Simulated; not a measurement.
Results of a calculation; reference values are marked as such.
The thorium ion Th64+, 26 electrons, occupied as [Ar] 3d8.

Level of theory: scalar-relativistic Kohn-Sham, PBEsol, spin-polarised, spherical densities, finite nucleus; open shells are filled with parallel spins first (spin-orbit coupling, left out, can overturn this in heavy ions); Fermi nuclear charge, rms radius 5.7848 fm (a radial shooting solver on a logarithmic mesh with Libxc functionals).

Energy parts (eV):
total: -613868.83
kinetic: 729275.91
electron-nucleus: -1421337.92
Hartree: 85915.22
exchange-correlation: -7722.04

Orbitals (lengths in bohr, moments of r in powers of bohr; r(90%) holds 90 % of the orbital's charge):
| orbital | occ. | eigenvalue (eV) | r(90%) |
|---|---|---|---|
| 1s up | 1 | -114196.5 | 0.0261 |
| 1s down | 1 | -114196.3 | 0.0261 |
| 2s up | 1 | -24604.51 | 0.0921 |
| 2s down | 1 | -24593.93 | 0.0921 |
| 2p up | 3 | -21304.43 | 0.0893 |
| 2p down | 3 | -21295.39 | 0.0892 |
| 3s up | 1 | -9025.382 | 0.217 |
| 3s down | 1 | -9012.701 | 0.217 |
| 3p up | 3 | -8087.954 | 0.224 |
| 3p down | 3 | -8075.585 | 0.225 |
| 3d up | 5 | -7311.806 | 0.208 |
| 3d down | 3 | -7296.446 | 0.208 |

The highest occupied level is 3d down at -7296.4 eV. Summed over all electrons, <r^2> = 0.4099 bohr^2, which gives a Langevin (diamagnetic) susceptibility term of -0.325 x 10^-6 cm^3/mol. Spin moment in Bohr magnetons: 2. For comparison, the ionisation energy in NIST's Atomic Spectra Database is 7299 eV (theoretical). In exact Kohn-Sham theory the highest level is minus the ionisation energy, but local and semilocal functionals leave it too shallow, through self-interaction and a potential that decays too fast; potentials with the right tail come closer. The density falls to 0.001 e/bohr^3 at r = 0.51 bohr.

Cost: the run behind this needed 0.13 s of wall time on one thread (processor not recorded).
